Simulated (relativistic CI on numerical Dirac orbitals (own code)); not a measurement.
# Radial parameters of Th XXXVI

Computed by Dirac-Coulomb-Breit CI, separate exchange-only KLI orbitals for each configuration, a model potential for QED, unscaled Slater integrals (own radial code, finite nucleus).

Slater integrals F^k, G^k are unscaled and averaged over j, outside the closed core [Ar] 3d10; ζ comes from projecting the Hamiltonian with its Breit term on Σ l·s of the shell.

- 4s2 4p6 4d10 4f9: F^2(4f,4f) = 313940, F^4(4f,4f) = 204590, F^6(4f,4f) = 149590, ζ(4f) = 25208 cm⁻¹; <r>(4f) = 0.3338, <r^2>(4f) = 0.1278 (bohr units).
- 4s2 4p6 4d9 4f10: ζ(4d) = 134430, F^2(4f,4f) = 313480, F^4(4f,4f) = 204270, F^6(4f,4f) = 149350, F^2(4d,4f) = 286130, F^4(4d,4f) = 186010, G^1(4d,4f) = 301980, G^3(4d,4f) = 205200, G^5(4d,4f) = 149830, ζ(4f) = 25027 cm⁻¹; <r>(4d) = 0.3502, <r^2>(4d) = 0.1405, <r>(4f) = 0.3343, <r^2>(4f) = 0.1281 (bohr units).
- 4s2 4p6 4d10 4f7 5s2: F^2(4f,4f) = 319180, F^4(4f,4f) = 208220, F^6(4f,4f) = 152320, ζ(4f) = 26128 cm⁻¹; <r>(4f) = 0.3292, <r^2>(4f) = 0.1241 (bohr units).

Averages of the first 7 configurations, taken without configuration mixing, which lowers the lowest level and can move excited configurations by several eV; other configurations of the list can lie among them:

| Configuration | Parity | States | Average energy above the lowest level (eV) |
| --- | --- | --- | --- |
| 4s2 4p6 4d10 4f9 | odd | 2002 | 36.0 |
| 4s2 4p6 4d9 4f10 | even | 10010 | 379.7 |
| 4s2 4p6 4d10 4f7 5s2 | odd | 3432 | 504.7 |
| 4s2 4p5 4d10 4f10 | odd | 6006 | 731.8 |
| 4s 4p6 4d10 4f10 | even | 2002 | 1036.0 |
| 4p6 4d10 4f11 | odd | 364 | 2039.4 |
| 4p6 4d10 4f10 5s | even | 2002 | 2269.0 |

Timing: the run behind this took 1.6 s of wall time on one thread (processor not recorded).
